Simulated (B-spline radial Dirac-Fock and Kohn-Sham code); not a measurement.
# Binding energies of Hs⁷³⁺

System: hassium as Hs⁷³⁺ in the configuration [Ar] 3d10 4s2 4p5 (predicted ground configuration); nuclear rms radius 5.9666 fm (A = 269).

Input of the calculation (task.json; shells as n, l, electrons):

```json
{"items": [{
  "Z": 108,
  "q": 73,
  "cfg": [[1, 0, 2], [2, 0, 2], [2, 1, 6], [3, 0, 2], [3, 1, 6], [3, 2, 10], [4, 0, 2], [4, 1, 5]],
  "A": 269,
  "rrms": 5.9666,
  "do": ["binding"]
}]}
```

Run with: `python xray_run.py task.json out`

Model: Dirac-Fock energy differences between relaxed states, corrected for Breit and QED terms. Program: a radial B-spline solver. Correlation energy is missing from these numbers. Energies are counted from the vacuum level. Subshells whose hole state is unreliable or did not converge are left out.

All terms are in eV, carry their sign (relaxation lowers the binding energy) and add up to the binding energy; ⟨r⟩ is the mean radius of the orbital in the initial state.

```
subshell  −ε (Koopmans)  relaxation    Breit      QED  binding energy  ⟨r⟩ (bohr)
       K       179455.3      -75.36  -861.44  -460.98        178057.5       0.011
      L1        39974.5      -27.84  -119.82   -85.89         39741.0       0.043
      L2        38945.9      -34.62  -196.88   -15.43         38699.0       0.034
      M1        14096.5       -6.13   -27.99   -20.32         14042.0       0.112
      M2        13631.8       -7.36   -44.95    -4.31         13575.2       0.104
      M4        10727.9       -7.04   -18.87     1.03         10703.0       0.107
      M5        10327.9       -6.16   -12.93     0.15         10309.0       0.113
      N1         6785.8       -0.79    -9.67    -6.87          6768.5       0.225
    N2,3         6054.1       -0.75    -9.37    -1.43          6042.5       0.250
```

For the deepest level, K (1s), the Breit terms make up -0.484 % of the binding energy, QED -0.259 % and orbital relaxation -0.042 %.

Going to the tabulated ground configuration of the next ion removes an electron from N2,3 (4p), computed at 6042.5 eV. NIST lists 5780 ± 90 eV as the ionisation energy of this species (theoretical), -262.51 eV from the computed value. Where a p, d or f shell is open in either ion the computed value averages over both j values and all terms, while the table refers to the lowest levels; that difference holds spin-orbit splitting (largest in heavy or highly charged ions), term energies where several electrons share open shells, and correlation, and it can reach 10 % or more.
